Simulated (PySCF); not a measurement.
Isomers of C6H9NS2, one GFN2-xTB conformer each. Single-point energies are computed at PBE0/pcSseg-1 (PySCF, gas phase, no added dispersion term), electronic only.

```
                  SMILES  GFN2-xTB relative energy (kcal/mol)
           CSc1csc(CN)c1                                  5.7
             CNc1ccsc1SC                                  0.0
C[C@@H]1SCC[C@@H](C#N)S1                                  8.7
            N#CCC1SCCCS1                                  9.6
       CC(C)(C)SC(=S)C#N                                 20.5
```

Conformers: `[CH3:1][S:2][c:3]1[cH:4][s:5][c:6]([CH2:7][NH2:8])[cH:9]1` with C1–S2–C3–C4 -1°, S5–C6–C7–N8 -84°, C6–C7–N8–H 61° and -57°; `[CH3:1][NH:2][c:3]1[cH:4][cH:5][s:6][c:7]1[S:8][CH3:9]` with C1–N2–C3–C4 28°, S6–C7–S8–C9 80°; `[CH3:1][C@@H:2]1[S:3][CH2:4][CH2:5][C@@H:6]([C:7]#[N:8])[S:9]1` with C1–C2–S3–C4 175°, C2–S3–C4–C5 64°, S3–C4–C5–C6 -70°, C4–C5–C6–C7 -55°; `[N:1]#[C:2][CH2:3][CH:4]1[S:5][CH2:6][CH2:7][CH2:8][S:9]1` with C2–C3–C4–S5 167°, C3–C4–S5–C6 -174°, C4–S5–C6–C7 -62°, S5–C6–C7–C8 69°, C6–C7–C8–S9 -69°; `[CH3:1][C:2]([CH3:3])([CH3:4])[S:5][C:6](=[S:7])[C:8]#[N:9]` with C2–S5–C6–S7 180°.

Task: What does PBE0/pcSseg-1 give for the same structures?

Result: 
| SMILES | PBE0/pcSseg-1 E (Eh) | PBE0/pcSseg-1 (kcal/mol) | GFN2-xTB (kcal/mol) | point group |
| --- | --- | --- | --- | --- |
| C[C@@H]1SCC[C@@H](C#N)S1 | -1084.48293 | 0.0 | 8.7 | C1 |
| CNc1ccsc1SC | -1084.48194 | 0.6 | 0.0 | C1 |
| CSc1csc(CN)c1 | -1084.48092 | 1.3 | 5.7 | C1 |
| N#CCC1SCCCS1 | -1084.48076 | 1.4 | 9.6 | C1 |
| CC(C)(C)SC(=S)C#N | -1084.45988 | 14.5 | 20.5 | Cs |

GFN2-xTB puts CNc1ccsc1SC lowest instead; measured from each level's own lowest isomer, the values differ by up to 8.7 kcal/mol (C[C@@H]1SCC[C@@H](C#N)S1: 8.7 against 0.0). As drawn, the highest has a C=S bond, which the lowest lacks. Neighbours under 2.5 kcal/mol apart (C[C@@H]1SCC[C@@H](C#N)S1 and CNc1ccsc1SC; CNc1ccsc1SC and CSc1csc(CN)c1; CSc1csc(CN)c1 and N#CCC1SCCCS1) can change places with a better method, another conformer or zero-point energy.

Task: Which frontier levels, dipoles and rotational constants go with these structures?

Result: 
```
                  SMILES  HOMO (eV, PBE0/pcSseg-1)  LUMO (eV)  dipole (D)       A, B, C (MHz)
C[C@@H]1SCC[C@@H](C#N)S1                     -6.61      -0.35        2.37   1575, 1107, 881.4
             CNc1ccsc1SC                     -5.65      -0.51        2.08   1401, 1121, 681.9
           CSc1csc(CN)c1                     -6.00      -0.46        1.93  2723, 632.3, 538.7
            N#CCC1SCCCS1                     -6.57      -0.18        4.72  2065, 840.5, 656.2
       CC(C)(C)SC(=S)C#N                     -7.13      -3.33        4.57  1931, 829.5, 666.0
```

Task: As an exercise, what shares would exp(−E/RT) give at 500 K from these electronic energies alone (no entropy, no degeneracies)?

Result: RT = 0.994 kcal/mol: C[C@@H]1SCC[C@@H](C#N)S1 48.3 %, CNc1ccsc1SC 25.9 %, CSc1csc(CN)c1 13.6 %, N#CCC1SCCCS1 12.3 %, CC(C)(C)SC(=S)C#N under 0.1 %.

Time and hardware: 5 timed runs behind this (PBE0/pcSseg-1 NMR shielding; inputs of 18 atoms) needed 39 s to 1.7 min of wall time each (median 48 s), on one thread of various Arm Neoverse and Intel Xeon processors (where recorded). Some hosts were shared, so the times are rough.
